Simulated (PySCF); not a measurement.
Intended: hydrogen fluoride (hydrogen fluoride), singlet, at a GFN2-xTB geometry, CASSCF(4,3)/STO-3G (PySCF).

Here is a job for PySCF.
```python
from pyscf import gto, scf, mcscf
import numpy

mol = gto.Mole()
mol.atom = '''
    F    -0.00000000   -0.00000000   -0.09325170
    H     0.00000000    0.00000000    0.83926531
'''
mol.basis = 'sto-3g'
mol.verbose = 3
mol.build()

mf = scf.RHF(mol)
mf.kernel()
mc = mcscf.CASSCF(mf, 4, 3)
mc.fix_spin_(ss=0.0)
mc.kernel()
occ = numpy.linalg.eigvalsh(mc.fcisolver.make_rdm1(mc.ci, mc.ncas, mc.nelecas))[::-1]
ss = mc.fcisolver.spin_square(mc.ci, mc.ncas, mc.nelecas)[0]
print('natural occupations', occ.round(4), ' <S^2>', round(ss, 4))
```

What the program printed (banner, timings and long lists left out):

```
converged SCF energy = -98.5721340150769
Traceback (most recent call last):
  File "input.py", line 17, in <module>
  File "site-packages/pyscf/mcscf/mc1step.py", line 870, in kernel
  File "site-packages/pyscf/mcscf/casci.py", line 875, in check_sanity
  File "site-packages/pyscf/mcscf/casci.py", line 825, in ncore
AssertionError
```

Problem. What went wrong, and how is it mended?

Solution. The numbers of orbitals and electrons are swapped; PySCF takes orbitals first. The run stops with an error: `AssertionError`. Mend: CASSCF(mf, 3, 4).
```diff
 mf.kernel()
-mc = mcscf.CASSCF(mf, 4, 3)
+mc = mcscf.CASSCF(mf, 3, 4)
 mc.fix_spin_(ss=0.0)
```
The mended run converges to -98.57359 Eh.
